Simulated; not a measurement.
Polarisability of neutral polonium, [Hg] 6p4, at imaginary frequency. All-electron calculation, scalar-relativistic Kohn-Sham, LDA (Slater exchange, VWN5 correlation), spin-unpolarised, spherical densities, finite nucleus; Fermi nuclear charge, rms radius 5.5628 fm. Program: a radial shooting solver on a logarithmic mesh with Libxc functionals. Response by self-consistent Sternheimer equations with the Hartree and adiabatic LDA kernel, the relativistic mass of each level held fixed and spin-orbit coupling left out.

w (hartree),alpha1(iw) (bohr^3)
0.00266,49.03
0.0143,48.91
0.0360,48.23
0.0697,46.20
0.118,41.95
0.186,35.31
0.280,27.28
0.413,19.41
0.605,12.85
0.892,8.027
1.35,4.773
2.12,2.652
3.59,1.277
6.94,0.4679
17.5,0.1087

Static values: alpha1 = 49.04 bohr^3 (7.266 angstrom^3; uncoupled 77.33). Recommended static value: 44 bohr^3 (Schwerdtfeger and Nagle, 2023 table).

Beside tabulated values, note that spin-unpolarised runs miss the spin-polarisation part of the exchange energy of open shells.

Cost: the calculation behind this took 1.1 s (wall time) on one thread (processor not recorded).
